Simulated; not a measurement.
At2+, configuration [Xe] 4f14 5d10 6s1 6p3 7p1 (not the ground configuration).

Calculated with a radial shooting solver on a logarithmic mesh with Libxc functionals: Dirac Kohn-Sham, RPBE, spin-unpolarised, spherical densities, point nucleus; open shells fill j = l - 1/2 first.

Energy parts (eV):
part                       energy
total                  -623854.13
kinetic                 736913.89
electron-nucleus      -1585727.40
Hartree                 236264.95
exchange-correlation    -11305.57

Orbitals (lengths in bohr, moments of r in powers of bohr; <r^-3> diverges for s and p1/2):
orbital  occ.  eigenvalue (eV)  <r^-3>      <r>
1s1/2       2        -95786.69       -  0.01528
2s1/2       2        -17368.60       -  0.06355
2p1/2       2        -16698.97       -  0.05196
2p3/2       4        -14098.37   26570  0.06126
3s1/2       2        -4255.935       -   0.1652
3p1/2       2        -3953.697       -   0.1559
3p3/2       4        -3367.393    6369   0.1728
3d3/2       4        -2877.530    1123   0.1498
3d5/2       6        -2754.292   901.4   0.1548
4s1/2       2        -1021.493       -   0.3630
4p1/2       2        -889.0368       -   0.3632
4p3/2       4        -742.6362    1601   0.3982
4d3/2       4        -528.5687   258.9   0.4000
4d5/2       6        -501.2757   202.8   0.4110
4f5/2       6        -222.3659   46.53   0.4148
4f7/2       8        -215.8710   43.94   0.4207
5s1/2       2        -210.7132       -   0.7892
5p1/2       2        -163.4616       -   0.8345
5p3/2       4        -133.6461   322.6   0.9194
5d3/2       4         -66.4235   38.45    1.093
5d5/2       6         -62.4570   29.55    1.128
6s1/2       1         -41.5769       -    1.849
6p1/2       2         -29.7861       -    2.111
6p3/2       1         -25.6029   44.91    2.336
7p1/2       1         -10.2980       -    4.925
7p3/2       0          -9.4893   9.140    5.275

The highest occupied level is 7p1/2 at -10.298 eV. Summed over all electrons, <r^2> = 74.49 bohr^2, which gives a Langevin (diamagnetic) susceptibility term of -59 x 10^-6 cm^3/mol. The density falls to 0.001 e/bohr^3 at r = 4.97 bohr.

Run time: the calculation behind this needed 0.23 s of wall time on one thread (processor not recorded).
